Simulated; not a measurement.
Pa3+, configuration [Rn] 5f2 (the NIST ground configuration). Method: scalar-relativistic Kohn-Sham, PBE, spin-polarised, spherical densities, point nucleus; open shells are filled with parallel spins first (spin-orbit coupling, left out, can overturn this in heavy ions); computed with a radial shooting solver on a logarithmic mesh with Libxc functionals.

Radial electron density D(r) = 4 pi r^2 rho(r):

r (bohr)  D(r) (e/bohr)   spin D(r)
0.001151          25.26  -0.0000265
0.001547          36.50  -0.0000378
0.002063          50.96  -0.0000517
0.002774          69.46  -0.0000685
0.003729          90.48  -0.0000862
0.004974          110.5   -0.000101
0.006688          126.0   -0.000113
0.008991          131.0   -0.000128
0.01209           124.7   -0.000174
0.01612           115.8   -0.000307
0.02168           120.9   -0.000613
0.02914           148.5    -0.00113
0.03918           176.1    -0.00181
0.05226           169.0    -0.00222
0.07026           142.6    0.000959
0.09447           153.9      0.0232
0.127             169.6      0.0979
0.1694            126.5       0.231
0.2278            105.4       0.333
0.3062            122.0       0.236
0.4084            82.26      0.0195
0.5491            43.18       0.123
0.7382            35.37       0.816
0.9925            21.38        1.47
1.324             11.91        1.43
1.78              7.293       0.862
2.393             2.708       0.320
3.217            0.4529      0.0717
4.291           0.03275     0.00981
5.769         0.0008120    0.000499

D(r) has 4 maxima, at r = 0.00878, 0.0431, 0.120, 0.297 bohr, and minima at 0.0176, 0.0761, 0.212 bohr, inside which lie 1.85, 10.88, 30.05 electrons.

The calculation behind this took 0.51 s of wall time on one thread (processor not recorded).
